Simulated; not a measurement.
Values are calculated unless marked as measured or tabulated.
Cn, 112 electrons, occupied as [Rn] 5f14 6d8 7s2 7p2 (a chosen configuration; the ground configuration is not known).

Code: a radial shooting solver on a logarithmic mesh with Libxc functionals. Model: scalar-relativistic Kohn-Sham, PBE, spin-unpolarised, spherical densities, point nucleus.

Energy parts (eV):
part                       energy
total                 -1280824.93
kinetic                1729955.45
electron-nucleus      -3446407.69
Hartree                 454254.41
exchange-correlation    -18627.10

Orbitals (lengths in bohr, moments of r in powers of bohr; r(max) is where P^2 peaks):
\begin{tabular}{lrrrrr}
orbital & occ. & eigenvalue (eV) & <r^2> & <r> & r(max) \\ \hline
1s & 2 & -193807.9 & 0.0001383 & 0.009712 & 0.005187 \\
2s & 2 & -39476.08 & 0.002015 & 0.04088 & 0.03401 \\
2p & 6 & -29387.93 & 0.002131 & 0.04156 & 0.03185 \\
3s & 2 & -10571.51 & 0.01317 & 0.1070 & 0.09875 \\
3p & 6 & -7887.164 & 0.01601 & 0.1173 & 0.1080 \\
3d & 10 & -6311.313 & 0.01369 & 0.1083 & 0.08952 \\
4s & 2 & -3019.466 & 0.05892 & 0.2284 & 0.2192 \\
4p & 6 & -2153.856 & 0.07544 & 0.2578 & 0.2468 \\
4d & 10 & -1554.332 & 0.08142 & 0.2663 & 0.2496 \\
4f & 14 & -997.6592 & 0.07363 & 0.2528 & 0.2103 \\
5s & 2 & -785.4546 & 0.2275 & 0.4511 & 0.4371 \\
5p & 6 & -498.5839 & 0.3088 & 0.5247 & 0.5035 \\
5d & 10 & -280.6192 & 0.3969 & 0.5922 & 0.5538 \\
6s & 2 & -146.3303 & 0.9445 & 0.9210 & 0.8670 \\
5f & 14 & -81.3549 & 0.5839 & 0.7088 & 0.6127 \\
6p & 6 & -69.4994 & 1.502 & 1.158 & 1.059 \\
6d & 8 & -14.9314 & 3.119 & 1.645 & 1.367 \\
7s & 2 & -14.3795 & 5.814 & 2.272 & 1.979 \\
7p & 2 & -3.1880 & 16.06 & 3.719 & 2.957 \\
\end{tabular}

The highest occupied level is 7p at -3.188 eV. The density falls to 0.001 e/bohr^3 at r = 4.94 bohr.

Run time: the run behind this needed 0.23 s (wall time) on one thread of Arm Neoverse V2. The host was shared with other jobs, which can slow a run.
